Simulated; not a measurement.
Input and output for C₁₀.

```yaml
crystal:
  periodic: [false, false, false]
  atoms:
    - {symbol: C, position_ang: [1.852812, 1.145440, -0.056238]}
    - {symbol: C, position_ang: [-2.175974, 0.162710, 0.041408]}
    - {symbol: C, position_ang: [0.760281, 1.860045, -0.045187]}
    - {symbol: C, position_ang: [0.479754, -1.953657, 0.021556]}
    - {symbol: C, position_ang: [-1.711109, -1.057276, 0.051921]}
    - {symbol: C, position_ang: [-0.519521, 2.118058, -0.022718]}
    - {symbol: C, position_ang: [-1.537074, 1.300885, 0.011371]}
    - {symbol: C, position_ang: [1.666736, -1.410595, -0.011693]}
    - {symbol: C, position_ang: [-0.823931, -2.014922, 0.048397]}
    - {symbol: C, position_ang: [2.008015, -0.150688, -0.038816]}
basis:
  gaussian: {orbitals: def2-SVP}
hamiltonian: {xc: {name: PBEsol}, dispersion: d3bjatm}
scf: {omitted_lower_state_checks: [starts]}
output: {forces: true}
```

```sh
$ dft run in.yaml --threads 4 --pin off --events-out ev --progress --plain --max-ram 8704MiB
```

Output, abridged:

```
Functional definition: PBEsol
1580 factors; their error is unknown
mean field evaluation 1: about -10286.3315 eV, gradient 5.6e1 eV
mean field evaluation 2: about -10288.6139 eV, gradient 5.1e1 eV
mean field evaluation 4: about -10295.4938 eV, gradient 3.8e0 eV
mean field evaluation 8: about -10295.4884 eV, gradient 2.5e-1 eV
mean field evaluation 16: about -10295.4887 eV, gradient 2.0e-3 eV
mean field -10295.48872380 eV, -378.3522320667 hartree, gradient 6.1e-5 eV, S^2 0.000000; 0 other end points of the search recorded, 0 dependent functions left out
reference -10295.48874786 eV, -378.3522329509 hartree; 30, 30 occupied and 110, 110 virtual orbitals, 1580 factors
Total energy: -10295.65698729 eV, -378.3584156360 hartree
Atom 0 at     1.852812     1.145440    -0.056238 Å, force    -0.087944    -0.049163     0.001743 eV/Å
Atom 1 at    -2.175974     0.162710     0.041408 Å, force     0.102534    -0.005430     0.002787 eV/Å
Atom 2 at     0.760281     1.860045    -0.045187 Å, force    -0.003346    -0.000755     0.001747 eV/Å
Atom 3 at     0.479754    -1.953657     0.021556 Å, force     0.000964     0.006667    -0.003074 eV/Å
Atom 4 at    -1.711109    -1.057276     0.051921 Å, force     0.011242     0.005673    -0.004328 eV/Å
Atom 5 at    -0.519521     2.118058    -0.022718 Å, force     0.035894    -0.103595     0.000990 eV/Å
Atom 6 at    -1.537074     1.300885     0.011371 Å, force     0.000723    -0.007553    -0.003630 eV/Å
Atom 7 at     1.666736    -1.410595    -0.011693 Å, force    -0.085558     0.066065     0.001322 eV/Å
Atom 8 at    -0.823931    -2.014922     0.048397 Å, force     0.036870     0.086526     0.001495 eV/Å
Atom 9 at     2.008015    -0.150688    -0.038816 Å, force    -0.011380     0.001565     0.000949 eV/Å
Dipole moment:    -0.000097    -0.000444     0.000151 e Å
Checks for a lower state left out: starts
```

Hardware: 4 threads of Arm Neoverse V2 on a shared host. Wall time 2 s.

The restricted singlet is unstable towards broken spin symmetry in Hartree–Fock (as tested in another run); at RKS PBEsol-D3(BJ)-ATM/def2-SVP this wasn't settled.
